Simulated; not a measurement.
`O[SiH2][O][ZnH]` + H–F → `F[SiH2][O][ZnH]` + H₂O at 298.15 K and 1 bar (ligand exchange at the Si–O bond).

Isolated molecules relaxed with PBE0-D4/def2-TZVP; ΔE leaves out vibrations. CCSD(T)/CBS is the MP2 limit (def2-TZVPP, def2-QZVPP) plus CCSD(T) − MP2 in def2-TZVPP, frozen cores. This one scheme is used for every species. Scalar relativity is left out up to krypton. One conformer a species, not always the lowest.

```tsv
species	CCSD(T)/CBS energy (Eh)	H − E (kJ/mol)	S (J/(mol·K))
`O[SiH2][O][ZnH]`	-2220.32487	130.5	352.6
H–F	-100.39570	33.5	173.6
`F[SiH2][O][ZnH]`	-2244.35972	99.9	341.7
H₂O	-76.37941	66.4	188.7
```

H − E and S are ideal-gas, rigid-rotor, harmonic terms from PBE0-D4/def2-TZVP, for one conformer and one mirror image of each species. 1 Eh = 2625.50 kJ/mol, R = 8.31446 J/(mol·K).

Problem. By hand: ΔE, ΔH, ΔS and ΔG.

Solution. ΔE = (-2244.35972) + (-76.37941) − (-2220.32487) − (-100.39570) = -0.01856 Eh = -48.7 kJ/mol. Δ(H − E) = 99.9 + 66.4 − 130.5 − 33.5 = 2.3, so ΔH = -46.4 kJ/mol. ΔS = 341.7 + 188.7 − 352.6 − 173.6 = 4.2 J/(mol·K). ΔG = -46.4 − 298.15 × (4.2)/1000 = -47.7 kJ/mol.

Problem. By hand: the equilibrium constant, and the temperature at which ΔG would vanish if ΔH and ΔS stayed fixed.

Solution. log₁₀ K = −ΔG/(RT ln 10) = 8.4. ΔH and −TΔS have one sign here, so there is no such temperature. One of them is within its doubt of zero, so this could turn.

The number of gas molecules stays the same, so ΔS is small and ΔH decides. A doubt of 5 kJ/mol in ΔE shifts log₁₀ K by 0.9 here. Other conformers and mirror images would add mixing entropy, several J/(mol·K) or more a flexible species. Modes under 60 cm⁻¹, often nearly free rotors, make the harmonic entropy too high. These are equilibria of isolated gas molecules and say nothing of rates. Largest T1 diagnostic: 0.015 (customary marks: 0.02 for closed shells, 0.045 for open ones).

Wall times of runs on species here (2 to 8 atoms): CCSD(T)/def2-TZVPP single point (2 runs), 0.25 to 0.3 s each on 2 threads; PBE0-D4/def2-TZVPP single point (4 runs), 0.15 to 2.9 s each on 2 to 4 threads; CCSD(T)/def2-QZVPP single point (2 runs), 0.75 to 1.4 s each on 2 threads; PBE0-D4/def2-TZVP relaxation (4 runs), 0.76 to 41 s each on 2 to 4 threads; PBE0-D4/def2-TZVP vibrational analysis (4 runs), 0.8 to 86 s each on 2 to 4 threads. They ran on AMD EPYC 9B14 or Intel Xeon 6975P-C (where recorded). Some hosts were shared with other jobs. The program was a development build.
